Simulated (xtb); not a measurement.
Cl2F4Ga2, singlet, at a GFN2-xTB geometry (such geometries of metal compounds can be far from the true shape); xtb with GFN2-xTB with GBSA(thf).

The xtb input:
```
$ xtb mol.xyz --gfn 2 --gbsa thf --json

# file mol.xyz
8

Ga     1.48853593    -0.00140692    -0.00941002
Ga    -1.48853593     0.00140692     0.00941002
Cl     0.00163966     1.67292292     0.00924832
F      2.46114585    -0.02111287     1.43230365
F      2.44287632     0.01647775    -1.46330522
Cl    -0.00163966    -1.67292292    -0.00924832
F     -2.44285519     0.00508666     1.46342443
F     -2.46116699    -0.00045154    -1.43242286
```

What the program printed (banner, timings and long lists left out):

```
   ID    Z sym.   atoms
    1   31 Ga     1, 2
    2   17 Cl     3, 6
    3    9 F      4, 5, 7, 8

           -------------------------------------------------
          |                Calculation Setup                |
           -------------------------------------------------

molecular fragmentation (1/2 indicates fragments):
11111112
# atoms in fragment 1/2:     7     1
 fragment masses (1/2) :      267.35       19.00
CMA distance (Bohr)    :   5.764
constraining FC (au)   :  0.0500

           -------------------------------------------------
          |                 G F N 2 - x T B                 |
           -------------------------------------------------

      * Solvation model:               GBSA
        Solvent                        thf
        Parameter file                 internal GFN2-xTB/GBSA
        Dielectric constant                7.6000E+00
        Reference state                gsolv [1 M gas/solution]
        Free energy shift                  3.3994E-03 Eh       2.1331E+00 kcal/mol
        Temperature                        2.9815E+02 K
        Density                            8.8300E-01 kg/L
        Solvent mass                       7.2106E+01 g/mol
        Interaction kernel             Still
        Born radius scaling (c1)           1.5128E+00
        Born radii integrator          GBOBC
        Born offset                        6.0704E-04 a0       1.1471E-03 AA
        H-bond correction              true
        Ion screening                  false
        Surface tension                    1.0000E-05 Eh       1.5569E+01 dyn/cm
        Grid points                               230 per atom

          ...................................................
          :                      SETUP                      :
          :.................................................:
          :  # basis functions                  56          :
          :  # atomic orbitals                  52          :
          :  # shells                           20          :
          :  # electrons                        48          :
          :  max. iterations                   250          :
          :  Hamiltonian                  GFN2-xTB          :
          :  restarted?                      false          :
          :  GBSA solvation                   true          :
          :  PC potential                    false          :
          :  electronic temp.          300.0000000     K    :
          :  accuracy                    1.0000000          :
          :  -> integral cutoff          0.2500000E+02      :
          :  -> integral neglect         0.1000000E-07      :
          :  -> SCF convergence          0.1000000E-05 Eh   :
          :  -> wf. convergence          0.1000000E-03 e    :
          :  Broyden damping             0.4000000          :
          :  net charge                          0          :
          :  unpaired electrons                  0          :
          ...................................................

 iter      E             dE          RMSdq      gap      omega  full diag
   1    -30.7388078 -0.307388E+02  0.133E+01    6.81       0.0  T
   2    -30.8498103 -0.111002E+00  0.120E+01    5.78       1.0  T
   3    -30.8513069 -0.149666E-02  0.475E+00    6.04       1.0  T
   4    -30.8523336 -0.102663E-02  0.627E-01    5.96       1.0  T
   5    -30.8524454 -0.111806E-03  0.483E-01    6.02       1.0  T
   6    -30.8525391 -0.937597E-04  0.172E-01    5.96       1.0  T
   7    -30.8525687 -0.296115E-04  0.109E-01    6.00       1.0  T
   8    -30.8525923 -0.236169E-04  0.485E-02    5.98       1.0  T
   9    -30.8525920  0.298616E-06  0.459E-02    5.98       1.0  T
  10    -30.8525926 -0.505046E-06  0.370E-03    5.98       9.6  T
  11    -30.8525926  0.309587E-09  0.117E-03    5.99      30.3  T
  12    -30.8525926 -0.528204E-08  0.284E-04    5.98     124.3  T
  13    -30.8525926 -0.938911E-10  0.688E-05    5.98     514.0  T

   *** convergence criteria satisfied after 13 iterations ***

         :::::::::::::::::::::::::::::::::::::::::::::::::::::
         ::                     SUMMARY                     ::
         :::::::::::::::::::::::::::::::::::::::::::::::::::::
         :: total energy             -30.833382893052 Eh    ::
         :: total w/o Gsasa/hb       -30.829386226429 Eh    ::
         :: gradient norm              0.006442348084 Eh/a0 ::
         :: HOMO-LUMO gap              5.984769568808 eV    ::
         ::.................................................::
         :: SCC energy               -30.852584190544 Eh    ::
         :: -> isotropic ES            0.116251951877 Eh    ::
         :: -> anisotropic ES          0.006729844495 Eh    ::
         :: -> anisotropic XC         -0.001691890110 Eh    ::
         :: -> dispersion             -0.008312387618 Eh    ::
         :: -> Gsolv                  -0.010338860022 Eh    ::
         ::    -> Gelec               -0.006342193399 Eh    ::
         ::    -> Gsasa               -0.007396031681 Eh    ::
         ::    -> Ghb                  0.000000000000 Eh    ::
         ::    -> Gshift               0.003399365057 Eh    ::
         :: repulsion energy           0.019201297491 Eh    ::
         :: add. restraining           0.000000000000 Eh    ::
         :: total charge              -0.000000000000 e     ::
         :::::::::::::::::::::::::::::::::::::::::::::::::::::

           -------------------------------------------------
          |                Property Printout                |
           -------------------------------------------------

    * Orbital Energies and Occupations

         #    Occupation            Energy/Eh            Energy/eV
      -------------------------------------------------------------
         1        2.0000           -1.1477641             -31.2323
       ...           ...                  ...                  ...
        12        2.0000           -0.5534634             -15.0605
        13        2.0000           -0.5511347             -14.9971
        14        2.0000           -0.5497053             -14.9582
        15        2.0000           -0.5483639             -14.9217
        16        2.0000           -0.5466959             -14.8764
        17        2.0000           -0.5430078             -14.7760
        18        2.0000           -0.5396912             -14.6857
        19        2.0000           -0.5363890             -14.5959
        20        2.0000           -0.5351587             -14.5624
        21        2.0000           -0.5339034             -14.5283
        22        2.0000           -0.5309173             -14.4470
        23        2.0000           -0.5297974             -14.4165
        24        2.0000           -0.5267980             -14.3349 (HOMO)
        25                         -0.3068618              -8.3501 (LUMO)
        26                         -0.2963685              -8.0646
        27                         -0.1260294              -3.4294
        28                         -0.1107217              -3.0129
        29                         -0.1095132              -2.9800
        30                         -0.1080821              -2.9411
        31                         -0.0924678              -2.5162
        32                         -0.0885730              -2.4102
        33                         -0.0858957              -2.3373
        34                         -0.0857435              -2.3332
        35                         -0.0809272              -2.2021
       ...                                ...                  ...
        52                          1.3963197              37.9958
      -------------------------------------------------------------
                  HL-Gap            0.2199362 Eh            5.9848 eV
             Fermi-level           -0.4168299 Eh          -11.3425 eV

     #   Z          covCN         q      C6AA      α(0)
     1  31 Ga       3.457     0.214   213.295    32.752
     2  31 Ga       3.457     0.214   213.295    32.752
     3  17 Cl       1.569     0.201    93.407    14.786
     4   9 F        0.693    -0.207    11.326     3.974
     5   9 F        0.693    -0.207    11.326     3.974
     6  17 Cl       1.569     0.201    93.407    14.786
     7   9 F        0.693    -0.207    11.326     3.974
     8   9 F        0.693    -0.207    11.326     3.974

 Mol. C6AA /au·bohr⁶  :       3653.905268
 Mol. C8AA /au·bohr⁸  :     230855.263775
 Mol. α(0) /au        :        110.970174

Wiberg/Mayer (AO) data.
largest (>0.10) Wiberg bond orders for each atom

 ---------------------------------------------------------------------------
     #   Z sym  total        # sym  WBO       # sym  WBO       # sym  WBO
 ---------------------------------------------------------------------------
     1  31 Ga   3.845 --     4 F    1.142     5 F    1.142     6 Cl   0.741
                             3 Cl   0.741
     2  31 Ga   3.845 --     8 F    1.142     7 F    1.142     3 Cl   0.741
                             6 Cl   0.741
     3  17 Cl   1.914 --     2 Ga   0.741     1 Ga   0.741     6 Cl   0.174
     4   9 F    1.345 --     1 Ga   1.142
     5   9 F    1.345 --     1 Ga   1.142
     6  17 Cl   1.914 --     1 Ga   0.741     2 Ga   0.741     3 Cl   0.174
     7   9 F    1.345 --     2 Ga   1.142
     8   9 F    1.345 --     2 Ga   1.142
 ---------------------------------------------------------------------------

Topologies differ in total number of bonds
Writing topology from bond orders to xtbtopo.mol

molecular dipole:
                 x           y           z       tot (Debye)
 q only:        0.000      -0.000      -0.000
   full:        0.000      -0.000      -0.000       0.000
molecular quadrupole (traceless):
                xx          xy          yy          xz          yz          zz
 q only:      -13.326       0.027      14.330       0.078       0.085      -1.005
  q+dip:      -22.704       0.042      21.272       0.153       0.110       1.433
   full:      -18.344       0.039      21.601       0.096       0.137      -3.257

           -------------------------------------------------
          | TOTAL ENERGY              -30.833382893052 Eh   |
          | GRADIENT NORM               0.006442348084 Eh/α |
          | HOMO-LUMO GAP               5.984769568808 eV   |
           -------------------------------------------------

normal termination of xtb
```
